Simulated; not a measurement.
Pu0.75+, 93.25 electrons, occupied as [Rn] 5f4.25 6d2 7s1 (fractional occupations, a model configuration).

All-electron calculation, Dirac Kohn-Sham, PBE, spin-unpolarised, spherical densities, finite nucleus; open shells are shared between the two j in proportion to 2j + 1; Fermi nuclear charge, rms radius 5.8948 fm. Program: a radial shooting solver on a logarithmic mesh with Libxc functionals.

Energy parts (eV):
| part | energy |
|---|---|
| total | -807342.64 |
| kinetic | 998821.30 |
| electron-nucleus | -2091977.48 |
| Hartree | 299353.72 |
| exchange-correlation | -13540.18 |

Orbitals (lengths in bohr, moments of r in powers of bohr; <r^-3> diverges for s and p1/2):
orbital	occ.	eigenvalue (eV)	<r^-3>	<r>
1s1/2	2	-121880.7	-	0.01323
2s1/2	2	-22959.86	-	0.05470
2p1/2	2	-22183.05	-	0.04413
2p3/2	4	-17922.34	38220	0.05463
3s1/2	2	-5844.386	-	0.1425
3p1/2	2	-5484.629	-	0.1336
3p3/2	4	-4497.411	9569	0.1525
3d3/2	4	-3921.898	1707	0.1313
3d5/2	6	-3723.955	1297	0.1369
4s1/2	2	-1515.663	-	0.3092
4p1/2	2	-1351.257	-	0.3070
4p3/2	4	-1091.062	2555	0.3439
4d3/2	4	-827.8976	429.5	0.3398
4d5/2	6	-780.3511	317.3	0.3507
4f5/2	6	-434.1993	79.40	0.3379
4f7/2	8	-421.5749	74.10	0.3432
5s1/2	2	-347.5190	-	0.6399
5p1/2	2	-282.3969	-	0.6635
5p3/2	4	-219.0774	619.7	0.7422
5d3/2	4	-123.0654	87.28	0.8244
5d5/2	6	-113.5771	63.57	0.8518
6s1/2	2	-58.1541	-	1.398
6p1/2	2	-38.8057	-	1.554
6p3/2	4	-28.1334	99.41	1.791
5f5/2	1.82143	-12.5326	7.756	1.273
5f7/2	2.42857	-11.3639	7.043	1.309
7s1/2	1	-8.4849	-	3.645
6d3/2	0.8	-7.3719	6.646	2.740
6d5/2	1.2	-6.6780	4.530	2.897

The highest occupied level is 6d5/2 at -6.678 eV. The density falls to 0.001 e/bohr^3 at r = 4.85 bohr. The electron density at the nucleus is 7.245e+06 e/bohr^3. Summed over all electrons, <r^2> = 83.79 bohr^2, which gives a Langevin (diamagnetic) susceptibility term of -66.4 x 10^-6 cm^3/mol.

Timing: the run behind this needed 0.17 s (wall time) on one thread (processor not recorded).
